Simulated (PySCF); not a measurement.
C5H6O2, SMILES C#C[C@H]1O[C@H](O1)C. Heavy atoms are numbered as in [CH:1]#[C:2][C@H:3]1[O:4][C@@H:5]([CH3:6])[O:7]1. Hydrogens are named by the atom that carries them.

Geometry optimised at ωB97X-D3(BJ)/def2-SVP. The structure was generated by enumeration; whether it is a known compound was not checked.

Calculation: PBE/pcSseg-1 in PySCF.

GIAO shieldings, no solvent; atoms alike by connectivity are averaged. δ = σ(ref) − σ: ¹³C against TMS (σ = 182.0 ppm); ¹⁷O against H2O (σ = 334.3 ppm); ¹H against TMS (σ = 31.49 ppm), references at their B3LYP-D3(BJ)/def2-TZVP geometries, non-relativistic.

```json
[
 {"nucleus": "¹³C", "atoms": "C5 (CH)", "count": "1", "δ (ppm)": "119.8"},
 {"nucleus": "¹³C", "atoms": "C3 (CH)", "count": "1", "δ (ppm)": "105.2"},
 {"nucleus": "¹³C", "atoms": "C2", "count": "1", "δ (ppm)": "86.3"},
 {"nucleus": "¹³C", "atoms": "C1 (CH)", "count": "1", "δ (ppm)": "82.5"},
 {"nucleus": "¹³C", "atoms": "C6 (CH3)", "count": "1", "δ (ppm)": "29.3"},
 {"nucleus": "¹⁷O", "atoms": "O4", "count": "2", "δ (ppm)": "110.8"},
 {"nucleus": "¹H", "atoms": "H on C3", "count": "1", "δ (ppm)": "6.91"},
 {"nucleus": "¹H", "atoms": "H on C5", "count": "1", "δ (ppm)": "6.70"},
 {"nucleus": "¹H", "atoms": "H on C1", "count": "1", "δ (ppm)": "2.82"},
 {"nucleus": "¹H", "atoms": "H on C6", "count": "3", "δ (ppm)": "1.87"}
]
```
